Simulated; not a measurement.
## Molecular dynamics of Ac$_{12}$HCl

Input file:

```yaml
accuracy: low
crystal:
  lattice:
    - [7.509474, 0.0, 0.0]
    - [3.754737, 6.503395, 0.0]
    - [0.0, 0.0, 20.13146]
  atoms:
    - { symbol: Ac, position: [0.1666667, 0.1666667, 0.0496735] }
    - { symbol: Ac, position: [0.6666667, 0.1666667, 0.0496735] }
    - { symbol: Ac, position: [0.1666667, 0.6666667, 0.0496735] }
    - { symbol: Ac, position: [0.6666667, 0.6666667, 0.0496735] }
    - { symbol: Ac, position: [-0.1624791, 0.33516729, 0.19876576] }
    - { symbol: Ac, position: [0.33517915, 0.32868872, 0.200827] }
    - { symbol: Ac, position: [-0.17064277, 0.83660649, 0.21767353] }
    - { symbol: Ac, position: [0.32889561, 0.83293099, 0.1983962] }
    - { symbol: Ac, position: [0.0379653, -0.02940384, 0.36400251] }
    - { symbol: Ac, position: [0.50019514, 0.03797537, 0.37499837] }
    - { symbol: Ac, position: [-0.02461846, 0.49290142, 0.36388318] }
    - { symbol: Ac, position: [0.50351674, 0.50054258, 0.34141938] }
    - { symbol: Cl, position: [0.56900594, 0.10131515, 0.52818247] }
    - { symbol: H, position: [0.48991677, 0.01385977, 0.56491079] }
basis:
  ecutwfc: 600.0
kpoints:
  mp_grid: { grid: [2, 2, 1] }
hamiltonian:
  xc: pbesol
scf:
  occupations: { method: fermi_dirac, width: 0.1 }
  lower_state_search: "off"
  max_iter: 79
md:
  timestep: 0.5
  n_steps: 120
  ensemble: nvt_nose_hoover
  temperature: 700.0
  initial_velocities: maxwell_boltzmann
  seed: 650816
  nose_hoover: { tau: 10.0, chain_length: 1 }
  constraints: [{ sites: [0, 1, 2, 3] }]
```

Command:

```bash
$ dft run input.yaml --threads 4 --pin off --max-ram 10240MiB --backend cpu --events-out ev --progress --plain --runs-dir out
```

It starts from a relaxed structure.

Output, in part (one step line in 2):

```
md step     0: t =     0.00 fs  T =   700.0 K  F+E_penalty+E_count = -191372.40060867 eV  E_kin = 0.904820 eV  conserved = -191371.49578867 eV  (12 SCF iters)
md step     2: t =     1.00 fs  T =   697.5 K  F+E_penalty+E_count = -191372.39730897 eV  E_kin = 0.901585 eV  conserved = -191371.49572970 eV  (6 SCF iters)
md step     4: t =     2.00 fs  T =   691.6 K  F+E_penalty+E_count = -191372.38947290 eV  E_kin = 0.893967 eV  conserved = -191371.49558917 eV  (6 SCF iters)
md step     6: t =     3.00 fs  T =   688.4 K  F+E_penalty+E_count = -191372.38502417 eV  E_kin = 0.889874 eV  conserved = -191371.49551834 eV  (2 SCF iters)
md step     8: t =     4.00 fs  T =   691.0 K  F+E_penalty+E_count = -191372.38790316 eV  E_kin = 0.893233 eV  conserved = -191371.49560260 eV  (3 SCF iters)
md step    10: t =     5.00 fs  T =   695.8 K  F+E_penalty+E_count = -191372.39345334 eV  E_kin = 0.899442 eV  conserved = -191371.49573545 eV  (7 SCF iters)
md step    12: t =     6.00 fs  T =   697.0 K  F+E_penalty+E_count = -191372.39407398 eV  E_kin = 0.900932 eV  conserved = -191371.49577827 eV  (3 SCF iters)
md step    14: t =     7.00 fs  T =   692.4 K  F+E_penalty+E_count = -191372.38713355 eV  E_kin = 0.895055 eV  conserved = -191371.49571614 eV  (3 SCF iters)
md step    16: t =     8.00 fs  T =   685.0 K  F+E_penalty+E_count = -191372.37620736 eV  E_kin = 0.885415 eV  conserved = -191371.49562153 eV  (3 SCF iters)
md step    18: t =     9.00 fs  T =   679.2 K  F+E_penalty+E_count = -191372.36707082 eV  E_kin = 0.877894 eV  conserved = -191371.49555860 eV  (3 SCF iters)
md step    20: t =    10.00 fs  T =   678.1 K  F+E_penalty+E_count = -191372.36368744 eV  E_kin = 0.876571 eV  conserved = -191371.49555449 eV  (6 SCF iters)
md step    22: t =    11.00 fs  T =   682.1 K  F+E_penalty+E_count = -191372.36631870 eV  E_kin = 0.881745 eV  conserved = -191371.49560959 eV  (3 SCF iters)
md step    24: t =    12.00 fs  T =   688.4 K  F+E_penalty+E_count = -191372.37148491 eV  E_kin = 0.889885 eV  conserved = -191371.49570008 eV  (3 SCF iters)
md step    26: t =    13.00 fs  T =   692.7 K  F+E_penalty+E_count = -191372.37360402 eV  E_kin = 0.895323 eV  conserved = -191371.49577032 eV  (3 SCF iters)
md step    28: t =    14.00 fs  T =   691.5 K  F+E_penalty+E_count = -191372.36852341 eV  E_kin = 0.893861 eV  conserved = -191371.49574990 eV  (3 SCF iters)
md step    30: t =    15.00 fs  T =   686.1 K  F+E_penalty+E_count = -191372.35755077 eV  E_kin = 0.886814 eV  conserved = -191371.49563023 eV  (6 SCF iters)
md step    32: t =    16.00 fs  T =   681.6 K  F+E_penalty+E_count = -191372.34759861 eV  E_kin = 0.881095 eV  conserved = -191371.49552265 eV  (3 SCF iters)
md step    34: t =    17.00 fs  T =   682.9 K  F+E_penalty+E_count = -191372.34474249 eV  E_kin = 0.882776 eV  conserved = -191371.49555029 eV  (2 SCF iters)
md step    36: t =    18.00 fs  T =   688.8 K  F+E_penalty+E_count = -191372.34746399 eV  E_kin = 0.890382 eV  conserved = -191371.49567673 eV  (3 SCF iters)
md step    38: t =    19.00 fs  T =   693.7 K  F+E_penalty+E_count = -191372.34854109 eV  E_kin = 0.896716 eV  conserved = -191371.49576040 eV  (3 SCF iters)
md step    40: t =    20.00 fs  T =   693.7 K  F+E_penalty+E_count = -191372.34288878 eV  E_kin = 0.896620 eV  conserved = -191371.49573651 eV  (6 SCF iters)
md step    42: t =    21.00 fs  T =   689.4 K  F+E_penalty+E_count = -191372.33157407 eV  E_kin = 0.891078 eV  conserved = -191371.49565091 eV  (4 SCF iters)
md step    44: t =    22.00 fs  T =   684.7 K  F+E_penalty+E_count = -191372.31958933 eV  E_kin = 0.885090 eV  conserved = -191371.49557234 eV  (3 SCF iters)
md step    46: t =    23.00 fs  T =   683.6 K  F+E_penalty+E_count = -191372.31177572 eV  E_kin = 0.883578 eV  conserved = -191371.49553984 eV  (2 SCF iters)
md step    48: t =    24.00 fs  T =   687.5 K  F+E_penalty+E_count = -191372.31018834 eV  E_kin = 0.888650 eV  conserved = -191371.49556511 eV  (2 SCF iters)
md step    50: t =    25.00 fs  T =   695.3 K  F+E_penalty+E_count = -191372.31325584 eV  E_kin = 0.898698 eV  conserved = -191371.49563926 eV  (7 SCF iters)
md step    52: t =    26.00 fs  T =   703.2 K  F+E_penalty+E_count = -191372.31638017 eV  E_kin = 0.908992 eV  conserved = -191371.49572827 eV  (2 SCF iters)
md step    54: t =    27.00 fs  T =   707.2 K  F+E_penalty+E_count = -191372.31425577 eV  E_kin = 0.914078 eV  conserved = -191371.49576628 eV  (3 SCF iters)
md step    56: t =    28.00 fs  T =   705.5 K  F+E_penalty+E_count = -191372.30489208 eV  E_kin = 0.911872 eV  conserved = -191371.49569552 eV  (3 SCF iters)
md step    58: t =    29.00 fs  T =   701.4 K  F+E_penalty+E_count = -191372.29262999 eV  E_kin = 0.906665 eV  conserved = -191371.49555946 eV  (3 SCF iters)
md step    60: t =    30.00 fs  T =   701.1 K  F+E_penalty+E_count = -191372.28530193 eV  E_kin = 0.906242 eV  conserved = -191371.49550280 eV  (6 SCF iters)
md step    62: t =    31.00 fs  T =   706.9 K  F+E_penalty+E_count = -191372.28611616 eV  E_kin = 0.913795 eV  conserved = -191371.49559445 eV  (3 SCF iters)
md step    64: t =    32.00 fs  T =   714.9 K  F+E_penalty+E_count = -191372.28988041 eV  E_kin = 0.924143 eV  conserved = -191371.49572522 eV  (2 SCF iters)
md step    66: t =    33.00 fs  T =   719.1 K  F+E_penalty+E_count = -191372.28888276 eV  E_kin = 0.929494 eV  conserved = -191371.49576453 eV  (3 SCF iters)
md step    68: t =    34.00 fs  T =   717.2 K  F+E_penalty+E_count = -191372.28042248 eV  E_kin = 0.927003 eV  conserved = -191371.49570281 eV  (3 SCF iters)
md step    70: t =    35.00 fs  T =   711.7 K  F+E_penalty+E_count = -191372.26786265 eV  E_kin = 0.919968 eV  conserved = -191371.49560877 eV  (6 SCF iters)
md step    72: t =    36.00 fs  T =   707.2 K  F+E_penalty+E_count = -191372.25681437 eV  E_kin = 0.914066 eV  conserved = -191371.49554351 eV  (3 SCF iters)
md step    74: t =    37.00 fs  T =   706.7 K  F+E_penalty+E_count = -191372.25134085 eV  E_kin = 0.913467 eV  conserved = -191371.49553385 eV  (2 SCF iters)
md step    76: t =    38.00 fs  T =   710.8 K  F+E_penalty+E_count = -191372.25207208 eV  E_kin = 0.918841 eV  conserved = -191371.49558301 eV  (3 SCF iters)
md step    78: t =    39.00 fs  T =   717.2 K  F+E_penalty+E_count = -191372.25593024 eV  E_kin = 0.927044 eV  conserved = -191371.49567380 eV  (2 SCF iters)
md step    80: t =    40.00 fs  T =   721.3 K  F+E_penalty+E_count = -191372.25736237 eV  E_kin = 0.932413 eV  conserved = -191371.49575588 eV  (7 SCF iters)
md step    82: t =    41.00 fs  T =   719.6 K  F+E_penalty+E_count = -191372.25162425 eV  E_kin = 0.930152 eV  conserved = -191371.49575194 eV  (3 SCF iters)
md step    84: t =    42.00 fs  T =   712.4 K  F+E_penalty+E_count = -191372.23927580 eV  E_kin = 0.920870 eV  conserved = -191371.49563303 eV  (3 SCF iters)
md step    86: t =    43.00 fs  T =   705.3 K  F+E_penalty+E_count = -191372.22736592 eV  E_kin = 0.911677 eV  conserved = -191371.49550625 eV  (2 SCF iters)
md step    88: t =    44.00 fs  T =   703.9 K  F+E_penalty+E_count = -191372.22311793 eV  E_kin = 0.909835 eV  conserved = -191371.49552089 eV  (3 SCF iters)
md step    90: t =    45.00 fs  T =   707.6 K  F+E_penalty+E_count = -191372.22569804 eV  E_kin = 0.914588 eV  conserved = -191371.49566003 eV  (6 SCF iters)
md step    92: t =    46.00 fs  T =   710.2 K  F+E_penalty+E_count = -191372.22713326 eV  E_kin = 0.918047 eV  conserved = -191371.49576391 eV  (3 SCF iters)
md step    94: t =    47.00 fs  T =   707.1 K  F+E_penalty+E_count = -191372.22113712 eV  E_kin = 0.913943 eV  conserved = -191371.49574646 eV  (3 SCF iters)
md step    96: t =    48.00 fs  T =   698.6 K  F+E_penalty+E_count = -191372.20837329 eV  E_kin = 0.902962 eV  conserved = -191371.49565302 eV  (3 SCF iters)
md step    98: t =    49.00 fs  T =   689.0 K  F+E_penalty+E_count = -191372.19426495 eV  E_kin = 0.890649 eV  conserved = -191371.49556321 eV  (3 SCF iters)
md step   100: t =    50.00 fs  T =   682.9 K  F+E_penalty+E_count = -191372.18431408 eV  E_kin = 0.882693 eV  conserved = -191371.49552310 eV  (6 SCF iters)
md step   102: t =    51.00 fs  T =   682.2 K  F+E_penalty+E_count = -191372.18104759 eV  E_kin = 0.881768 eV  conserved = -191371.49554570 eV  (2 SCF iters)
md step   104: t =    52.00 fs  T =   685.8 K  F+E_penalty+E_count = -191372.18303107 eV  E_kin = 0.886483 eV  conserved = -191371.49562378 eV  (4 SCF iters)
md step   106: t =    53.00 fs  T =   690.1 K  F+E_penalty+E_count = -191372.18542071 eV  E_kin = 0.891960 eV  conserved = -191371.49572185 eV  (3 SCF iters)
md step   108: t =    54.00 fs  T =   690.3 K  F+E_penalty+E_count = -191372.18237408 eV  E_kin = 0.892329 eV  conserved = -191371.49576708 eV  (3 SCF iters)
md step   110: t =    55.00 fs  T =   684.8 K  F+E_penalty+E_count = -191372.17148152 eV  E_kin = 0.885217 eV  conserved = -191371.49569290 eV  (7 SCF iters)
md step   112: t =    56.00 fs  T =   677.1 K  F+E_penalty+E_count = -191372.15729325 eV  E_kin = 0.875234 eV  conserved = -191371.49554418 eV  (4 SCF iters)
md step   114: t =    57.00 fs  T =   673.8 K  F+E_penalty+E_count = -191372.14832862 eV  E_kin = 0.870913 eV  conserved = -191371.49548205 eV  (3 SCF iters)
md step   116: t =    58.00 fs  T =   677.5 K  F+E_penalty+E_count = -191372.14809497 eV  E_kin = 0.875801 eV  conserved = -191371.49558091 eV  (2 SCF iters)
md step   118: t =    59.00 fs  T =   684.2 K  F+E_penalty+E_count = -191372.15102018 eV  E_kin = 0.884411 eV  conserved = -191371.49571785 eV  (3 SCF iters)
md step   120: t =    60.00 fs  T =   687.5 K  F+E_penalty+E_count = -191372.14904746 eV  E_kin = 0.888678 eV  conserved = -191371.49575387 eV  (8 SCF iters)
```

All steps were run. The conserved energy stayed within 0.022 meV per atom of its start (net change 0.0025 meV per atom), so the integration is sound. A run of 0.06 ps of so small a system gives no equilibrium averages. Limits of this set-up: coarse k mesh, slab without dipole correction, no dispersion correction for a molecule that may bind weakly, a typed lattice constant that wasn't relaxed here, low accuracy level.

Mean squared displacements from the first frame to the last: Ac 0.02 Å², Cl 0.11 Å², H 2.18 Å².

Last frame:

```xyz
14
Lattice="7.5095 0.0000 0.0000 3.7547 6.5034 0.0000 0.0000 0.0000 20.1315" Properties=species:S:1:pos:R:3
Ac 1.877 1.084 1.000
Ac 5.632 1.084 1.000
Ac 3.755 4.336 1.000
Ac 7.510 4.336 1.000
Ac 0.084 2.182 3.869
Ac 3.615 2.226 3.884
Ac 1.817 5.553 4.312
Ac 5.582 5.434 3.965
Ac 0.230 -0.309 7.344
Ac 4.084 0.147 7.566
Ac 1.816 3.194 7.087
Ac 5.676 3.321 6.824
Cl 4.827 0.878 10.461
H 5.031 -0.370 10.840
```

Run time: 21 min on 4 threads of Intel(R) Xeon(R) Platinum 8488C (Sapphire Rapids), with other jobs on the host, peak memory 6.6 GiB.
